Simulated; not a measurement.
Cf IV, configuration [Rn] 5f9 (the NIST ground configuration).

Method: Dirac Kohn-Sham, BLYP, spin-unpolarised, spherical densities, finite nucleus; open shells are shared between the two j in proportion to 2j + 1; Fermi nuclear charge, rms radius 5.84 fm (estimated from 0.836 A^(1/3) + 0.57 fm); computed with a radial shooting solver on a logarithmic mesh with Libxc functionals.

Energy parts (eV):
part                       energy
total                  -900025.78
kinetic                1142430.76
electron-nucleus      -2357685.38
Hartree                 329916.09
exchange-correlation    -14687.25

Orbitals (lengths in bohr, moments of r in powers of bohr; r(90%) holds 90 % of the orbital's charge):
[
 {"orbital": "1s1/2", "occ.": "2", "eigenvalue (eV)": "-135146.8", "r(90%)": "0.0231", "small-component weight": "1.48e-01"},
 {"orbital": "2s1/2", "occ.": "2", "eigenvalue (eV)": "-25890.56", "r(90%)": "0.0814", "small-component weight": "3.53e-02"},
 {"orbital": "2p1/2", "occ.": "2", "eigenvalue (eV)": "-25058.41", "r(90%)": "0.0700", "small-component weight": "3.55e-02"},
 {"orbital": "2p3/2", "occ.": "4", "eigenvalue (eV)": "-19791.44", "r(90%)": "0.0847", "small-component weight": "2.92e-02"},
 {"orbital": "3s1/2", "occ.": "2", "eigenvalue (eV)": "-6686.866", "r(90%)": "0.198", "small-component weight": "1.22e-02"},
 {"orbital": "3p1/2", "occ.": "2", "eigenvalue (eV)": "-6298.561", "r(90%)": "0.190", "small-component weight": "1.22e-02"},
 {"orbital": "3p3/2", "occ.": "4", "eigenvalue (eV)": "-5065.013", "r(90%)": "0.217", "small-component weight": "1.03e-02"},
 {"orbital": "3d3/2", "occ.": "4", "eigenvalue (eV)": "-4449.830", "r(90%)": "0.193", "small-component weight": "1.02e-02"},
 {"orbital": "3d5/2", "occ.": "6", "eigenvalue (eV)": "-4209.151", "r(90%)": "0.201", "small-component weight": "9.79e-03"},
 {"orbital": "4s1/2", "occ.": "2", "eigenvalue (eV)": "-1785.603", "r(90%)": "0.414", "small-component weight": "4.55e-03"},
 {"orbital": "4p1/2", "occ.": "2", "eigenvalue (eV)": "-1605.497", "r(90%)": "0.415", "small-component weight": "4.45e-03"},
 {"orbital": "4p3/2", "occ.": "4", "eigenvalue (eV)": "-1273.737", "r(90%)": "0.468", "small-component weight": "3.73e-03"},
 {"orbital": "4d3/2", "occ.": "4", "eigenvalue (eV)": "-987.7753", "r(90%)": "0.471", "small-component weight": "3.52e-03"},
 {"orbital": "4d5/2", "occ.": "6", "eigenvalue (eV)": "-928.2301", "r(90%)": "0.486", "small-component weight": "3.35e-03"},
 {"orbital": "4f5/2", "occ.": "6", "eigenvalue (eV)": "-551.4564", "r(90%)": "0.482", "small-component weight": "3.01e-03"},
 {"orbital": "4f7/2", "occ.": "8", "eigenvalue (eV)": "-535.1366", "r(90%)": "0.489", "small-component weight": "2.94e-03"},
 {"orbital": "5s1/2", "occ.": "2", "eigenvalue (eV)": "-429.0768", "r(90%)": "0.832", "small-component weight": "1.56e-03"},
 {"orbital": "5p1/2", "occ.": "2", "eigenvalue (eV)": "-355.4781", "r(90%)": "0.865", "small-component weight": "1.46e-03"},
 {"orbital": "5p3/2", "occ.": "4", "eigenvalue (eV)": "-270.9793", "r(90%)": "0.979", "small-component weight": "1.19e-03"},
 {"orbital": "5d3/2", "occ.": "4", "eigenvalue (eV)": "-162.8369", "r(90%)": "1.10", "small-component weight": "9.77e-04"},
 {"orbital": "5d5/2", "occ.": "6", "eigenvalue (eV)": "-150.2450", "r(90%)": "1.14", "small-component weight": "9.18e-04"},
 {"orbital": "5f5/2", "occ.": "3.85714", "eigenvalue (eV)": "-33.3490", "r(90%)": "1.77", "small-component weight": "4.87e-04"},
 {"orbital": "5f7/2", "occ.": "5.14286", "eigenvalue (eV)": "-31.6097", "r(90%)": "1.83", "small-component weight": "4.64e-04"},
 {"orbital": "6s1/2", "occ.": "2", "eigenvalue (eV)": "-83.9248", "r(90%)": "1.83", "small-component weight": "3.84e-04"},
 {"orbital": "6p1/2", "occ.": "2", "eigenvalue (eV)": "-61.8006", "r(90%)": "2.05", "small-component weight": "3.11e-04"},
 {"orbital": "6p3/2", "occ.": "4", "eigenvalue (eV)": "-47.9524", "r(90%)": "2.41", "small-component weight": "2.26e-04"},
 {"orbital": "6d3/2", "occ.": "0", "eigenvalue (eV)": "-24.0083", "r(90%)": "3.45", "small-component weight": "1.10e-04"},
 {"orbital": "6d5/2", "occ.": "0", "eigenvalue (eV)": "-22.9734", "r(90%)": "3.59", "small-component weight": "1.01e-04"},
 {"orbital": "7s1/2", "occ.": "0", "eigenvalue (eV)": "-24.1545", "r(90%)": "4.25", "small-component weight": "7.36e-05"}
]

The highest occupied level is 5f7/2 at -31.610 eV. For comparison, the ionisation energy in NIST's Atomic Spectra Database is 37.7 eV (semi-empirical). In exact Kohn-Sham theory the highest level is minus the ionisation energy, but local and semilocal functionals leave it too shallow, through self-interaction and a potential that decays too fast; potentials with the right tail come closer. Summed over all electrons, <r^2> = 49.42 bohr^2, which gives a Langevin (diamagnetic) susceptibility term of -39.1 x 10^-6 cm^3/mol. The density falls to 0.001 e/bohr^3 at r = 3.41 bohr.

Beside tabulated values, note that spin-unpolarised runs miss the spin-polarisation part of the exchange energy of open shells.

The calculation behind this took 0.19 s of wall time on one thread (processor not recorded).
